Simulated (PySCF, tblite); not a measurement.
Isomers of C6H8F3P, one GFN2-xTB conformer each. Single-point energies are computed at PBE0/pcSseg-1 (PySCF, gas phase, no added dispersion term), electronic only.

Question: Rank them by PBE0/pcSseg-1 energy, lowest first (kJ/mol).
A. `[CH3:1][C:2]1=[CH:3][CH2:4][P:5]([C:6]([F:7])([F:8])[F:9])[CH2:10]1` with C2–C3–C4–P5 9°, C3–C4–P5–C6 84°, C4–P5–C10–C2 12°, C1–C2–C10–P5 172°
B. `[F:1][C:2]([F:3])([F:4])[CH2:5][P:6]1[CH2:7][CH:8]=[CH:9][CH2:10]1` with C2–C5–P6–C7 180°, C5–P6–C7–C8 80°, P6–C7–C8–C9 14°, C8–C9–C10–P6 -13°, C5–P6–C10–C9 -78°
C. `[CH2:1]=[CH:2][P:3]([CH:4]1[CH2:5][CH2:6]1)[C:7]([F:8])([F:9])[F:10]` with C1–C2–P3–C4 -37°, C2–P3–C4–C5 106°

Answer: B (0.0), A (13.5), C (145.3).

As drawn, the highest has a three-membered ring, which the lowest lacks. GFN2-xTB itself gives, in the same order: 5.4, 0.0, 140.1. GFN2-xTB puts CC1=CCP(C(F)(F)F)C1 lowest instead; measured from each level's own lowest isomer, the values differ by up to 13.5 kJ/mol (CC1=CCP(C(F)(F)F)C1: 0.0 against 13.5).

Question: Which frontier levels, dipoles and rotational constants go with these structures?

Answer: 
```json
{"SMILES": "FC(F)(F)CP1CC=CC1", "HOMO (eV, PBE0/pcSseg-1)": "-7.18", "LUMO (eV)": "0.05", "dipole (D)": "3.19", "A, B, C (MHz)": "2329, 697.3, 668.4"}
{"SMILES": "CC1=CCP(C(F)(F)F)C1", "HOMO (eV, PBE0/pcSseg-1)": "-7.18", "LUMO (eV)": "0.26", "dipole (D)": "2.81", "A, B, C (MHz)": "1907, 873.3, 809.8"}
{"SMILES": "C=CP(C1CC1)C(F)(F)F", "HOMO (eV, PBE0/pcSseg-1)": "-7.28", "LUMO (eV)": "-0.50", "dipole (D)": "2.68", "A, B, C (MHz)": "1466, 1020, 722.9"}
```

Question: What happens when harmonic zero-point energies from GFN2-xTB frequencies are added?

Answer: 
```tsv
SMILES	ZPE (kJ/mol)	electronic (kJ/mol)	with ZPE (kJ/mol)
FC(F)(F)CP1CC=CC1	335.3	0.0	0.0
CC1=CCP(C(F)(F)F)C1	335.1	13.5	13.4
C=CP(C1CC1)C(F)(F)F	331.6	145.3	141.7
```

The zero-point energies span 3.7 kJ/mol. The order is unchanged.

Question: As an exercise, what shares would exp(−E/RT) give at 1000 K from these electronic energies alone (no entropy, no degeneracies)?

Answer: RT = 8.314 kJ/mol: FC(F)(F)CP1CC=CC1 83.6 %, CC1=CCP(C(F)(F)F)C1 16.4 %, C=CP(C1CC1)C(F)(F)F under 0.1 %.

Wall times with 18 atoms in the input: PBE0/pcSseg-1 NMR shielding in PySCF (3 runs), 42 to 98 s each. They ran on one thread of Arm Neoverse N1 or Arm Neoverse V1. The times give a sense of scale. The hosts were shared with other jobs.
